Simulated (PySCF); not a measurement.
A structure optimised at PBE-D3(BJ)/def2-SVP, used in a PySCF frequency run:

```
C
H 1 1.1133
H 1 1.1217 2 106.09
N 1 1.4600 2 108.39 3 124.42
H 4 1.0275 1 110.02 2 -58.63
H 4 1.0292 5 105.28 1 117.88
C 1 1.5370 2 108.10 3 -115.79
H 7 1.1168 1 110.20 2 -175.74
H 7 1.1251 8 103.90 1 -114.15
N 7 1.4312 8 109.23 9 -115.57
H 10 1.0437 7 106.23 8 -159.51
```
Charge 0, spin multiplicity 2.

### Question
Write its SMILES and formula.

### Answer
[NH]CCN, C2H7N2

### Question
What are its rotational constants (standard atomic weights)?

### Answer
28.216, 3.9713, 3.6899 GHz
